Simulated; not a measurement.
Born–Oppenheimer molecular dynamics of H$_{8}$OSSi$_{3}$ (13 atoms, charge 0, multiplicity 1). It starts from a relaxed structure.

Level of theory: RKS PBE/STO-3G.

```yaml
ensemble: NVT, Langevin thermostat
time_step: 0.5 fs
steps_asked: 266
set_temperature: 700 K
friction: 0.01 /fs
masses: H 10 u
seed: 176888
```

Frames 1 fs apart, positions in Å.

Velocities at 10 fs (Å/ps):

```
O 7.98 -1.23 1.03
Si 2.48 -6.71 -2.28
Si -7.20 -0.74 2.56
Si 0.99 0.49 3.20
S -4.67 0.96 6.58
H -7.05 2.31 -8.33
H 2.97 -10.83 4.43
H 6.86 -5.77 4.34
H 6.91 -2.85 -4.22
H 4.95 2.36 -2.72
H -5.75 7.71 8.47
H 2.23 -0.61 6.77
H -7.26 -7.06 4.26
```

```xyz
13
Properties=species:S:1:pos:R:3 time_fs=10 energy_less_start_eV=0.444 T=460
O -2.183 0.225 2.076
Si -0.773 -0.629 1.379
Si 0.116 0.605 -0.270
Si 1.951 -0.499 -1.189
S -1.113 1.242 -1.817
H -2.905 0.258 1.349
H 0.071 -0.861 2.506
H -1.133 -1.992 0.895
H 0.844 1.804 0.255
H 2.688 0.247 -2.180
H 2.913 -0.821 -0.052
H 1.461 -1.828 -1.745
H -1.900 2.026 -1.000
13
Properties=species:S:1:pos:R:3 time_fs=11 energy_less_start_eV=0.459 T=479
O -2.175 0.222 2.077
Si -0.770 -0.636 1.377
Si 0.110 0.605 -0.267
Si 1.952 -0.499 -1.185
S -1.117 1.244 -1.810
H -2.912 0.261 1.341
H 0.075 -0.872 2.512
H -1.125 -1.998 0.900
H 0.850 1.802 0.251
H 2.693 0.250 -2.181
H 2.908 -0.814 -0.043
H 1.464 -1.828 -1.738
H -1.907 2.019 -0.996
13
Properties=species:S:1:pos:R:3 time_fs=12 energy_less_start_eV=0.480 T=463
O -2.168 0.219 2.078
Si -0.769 -0.644 1.374
Si 0.105 0.605 -0.263
Si 1.953 -0.499 -1.182
S -1.123 1.246 -1.805
H -2.918 0.263 1.333
H 0.079 -0.884 2.518
H -1.118 -2.004 0.906
H 0.857 1.801 0.247
H 2.699 0.255 -2.183
H 2.900 -0.807 -0.036
H 1.468 -1.826 -1.730
H -1.913 2.013 -0.991
13
Properties=species:S:1:pos:R:3 time_fs=13 energy_less_start_eV=0.507 T=449
O -2.162 0.215 2.077
Si -0.768 -0.652 1.373
Si 0.101 0.604 -0.258
Si 1.954 -0.499 -1.177
S -1.127 1.247 -1.800
H -2.925 0.265 1.325
H 0.084 -0.897 2.525
H -1.112 -2.008 0.913
H 0.864 1.800 0.243
H 2.704 0.261 -2.186
H 2.892 -0.800 -0.029
H 1.470 -1.823 -1.722
H -1.920 2.008 -0.986
13
Properties=species:S:1:pos:R:3 time_fs=14 energy_less_start_eV=0.538 T=453
O -2.156 0.212 2.077
Si -0.768 -0.660 1.373
Si 0.099 0.604 -0.254
Si 1.954 -0.499 -1.173
S -1.133 1.249 -1.796
H -2.931 0.265 1.317
H 0.089 -0.910 2.531
H -1.106 -2.012 0.921
H 0.870 1.799 0.239
H 2.710 0.267 -2.188
H 2.883 -0.794 -0.023
H 1.474 -1.819 -1.714
H -1.925 2.002 -0.981
13
Properties=species:S:1:pos:R:3 time_fs=15 energy_less_start_eV=0.570 T=491
O -2.153 0.208 2.075
Si -0.769 -0.667 1.373
Si 0.098 0.602 -0.249
Si 1.954 -0.500 -1.168
S -1.139 1.250 -1.792
H -2.936 0.266 1.309
H 0.096 -0.924 2.536
H -1.101 -2.015 0.930
H 0.875 1.798 0.233
H 2.716 0.274 -2.191
H 2.873 -0.789 -0.018
H 1.480 -1.814 -1.706
H -1.931 1.997 -0.975
13
Properties=species:S:1:pos:R:3 time_fs=16 energy_less_start_eV=0.598 T=472
O -2.151 0.203 2.074
Si -0.771 -0.676 1.374
Si 0.098 0.600 -0.245
Si 1.954 -0.500 -1.164
S -1.144 1.251 -1.787
H -2.939 0.265 1.303
H 0.103 -0.937 2.540
H -1.096 -2.020 0.940
H 0.881 1.796 0.226
H 2.722 0.281 -2.194
H 2.863 -0.784 -0.015
H 1.487 -1.808 -1.697
H -1.936 1.992 -0.969
13
Properties=species:S:1:pos:R:3 time_fs=17 energy_less_start_eV=0.619 T=498
O -2.150 0.198 2.072
Si -0.774 -0.685 1.374
Si 0.099 0.597 -0.242
Si 1.954 -0.501 -1.159
S -1.149 1.251 -1.783
H -2.940 0.264 1.298
H 0.109 -0.949 2.544
H -1.093 -2.026 0.949
H 0.885 1.792 0.219
H 2.729 0.291 -2.195
H 2.853 -0.779 -0.010
H 1.496 -1.801 -1.688
H -1.942 1.988 -0.961
13
Properties=species:S:1:pos:R:3 time_fs=18 energy_less_start_eV=0.631 T=470
O -2.149 0.193 2.069
Si -0.776 -0.694 1.375
Si 0.102 0.594 -0.238
Si 1.954 -0.501 -1.155
S -1.154 1.251 -1.779
H -2.939 0.261 1.294
H 0.114 -0.960 2.546
H -1.092 -2.033 0.956
H 0.886 1.787 0.214
H 2.736 0.299 -2.195
H 2.843 -0.775 -0.004
H 1.506 -1.795 -1.679
H -1.949 1.986 -0.953
13
Properties=species:S:1:pos:R:3 time_fs=19 energy_less_start_eV=0.634 T=486
O -2.150 0.188 2.066
Si -0.779 -0.701 1.377
Si 0.106 0.590 -0.235
Si 1.955 -0.501 -1.150
S -1.160 1.251 -1.776
H -2.938 0.259 1.293
H 0.118 -0.971 2.549
H -1.089 -2.040 0.963
H 0.885 1.782 0.208
H 2.741 0.308 -2.193
H 2.833 -0.772 0.003
H 1.517 -1.787 -1.669
H -1.954 1.984 -0.944
13
Properties=species:S:1:pos:R:3 time_fs=20 energy_less_start_eV=0.626 T=496
O -2.153 0.182 2.063
Si -0.782 -0.708 1.379
Si 0.111 0.586 -0.231
Si 1.955 -0.501 -1.145
S -1.166 1.251 -1.772
H -2.935 0.255 1.294
H 0.123 -0.980 2.551
H -1.086 -2.047 0.970
H 0.881 1.777 0.202
H 2.746 0.317 -2.189
H 2.823 -0.769 0.009
H 1.529 -1.779 -1.660
H -1.958 1.981 -0.935
13
Properties=species:S:1:pos:R:3 time_fs=21 energy_less_start_eV=0.606 T=500
O -2.156 0.178 2.059
Si -0.785 -0.714 1.381
Si 0.116 0.581 -0.229
Si 1.955 -0.501 -1.139
S -1.172 1.251 -1.770
H -2.928 0.251 1.298
H 0.126 -0.986 2.551
H -1.081 -2.056 0.976
H 0.876 1.772 0.196
H 2.750 0.324 -2.183
H 2.811 -0.766 0.014
H 1.543 -1.773 -1.651
H -1.963 1.977 -0.927
```

Of the whole run (133 fs, mean temperature of the second half 418 K): The mean temperature of the second half is 40 % below the set value. A run of 0.13 ps of so small a system gives no equilibrium averages. Limits of this set-up: minimal basis.

Run time: 10 min on 1 thread of Arm Neoverse V1, on a shared host, peak memory 0.088 GiB.
